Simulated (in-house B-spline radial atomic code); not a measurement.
Ionising the polonium ion Po⁷⁺ with different functionals

Computed with a B-spline radial code for spherical atoms: scalar-relativistic (spin-free X2C) Hamiltonian, Fermi nucleus of rms radius 5.5628 fm, spin-polarised at highest spin, spherical fractional occupations for the functionals, and exact exchange of hybrids averaged over the configuration. The ionisation energy is the difference of two self-consistent energies, [Xe] 4f14 5d9 → [Xe] 4f14 5d8, without Breit or QED terms; ε is the level of the shell that loses the electron (its least bound occupied spin orbital). There is no spin-orbit coupling in this Hamiltonian.

| method | rung | ΔSCF (eV) | -ε(5d) (eV) |
| --- | --- | --- | --- |
| PBE0 | global hybrid | 128.73 | 121.99 |
| B3LYP | global hybrid | ? | ? |
| TPSSh | global hybrid | 128.67 | 120.39 |
| BHandHLYP | global hybrid | 128.57 | 124.44 |
| r2SCAN0 | global hybrid | ? | ? |
| B97-1 | global hybrid | 128.73 | 121.55 |
| HSE06 | range-separated hybrid | 128.67 | 121.52 |
| wB97X | range-separated hybrid | 128.47 | 124.36 |
| CAM-B3LYP | range-separated hybrid | 128.63 | 123.37 |
| LC-wPBE | range-separated hybrid | 128.57 | 124.60 |

Task: What does r2SCAN0 give?

Result: ΔSCF 128.97 eV, and -ε(5d) = 122.31 eV.

Task: What does B3LYP give?

Result: ΔSCF 128.70 eV, and -ε(5d) = 121.42 eV.

Task: Among the functionals, which spreads more, the ΔSCF values or the orbital energies?

Result: The orbital energies: ΔSCF values span about 0.51 eV and the orbital energies 4.21 eV; here energy differences depend much less on the functional than eigenvalues do.

Task: How do they compare with the NIST value?

Result: NIST lists 125 eV ± 2.1 (tabulated theory, ground level to ground level). Errors run from +3.47 to +3.97 eV; all lie within about twice that uncertainty, so the table can't rank the methods.

Time and hardware: 10 timed runs behind this took 0.89 to 3.6 s of wall time each (median 1.2 s), on one thread (processor not recorded).
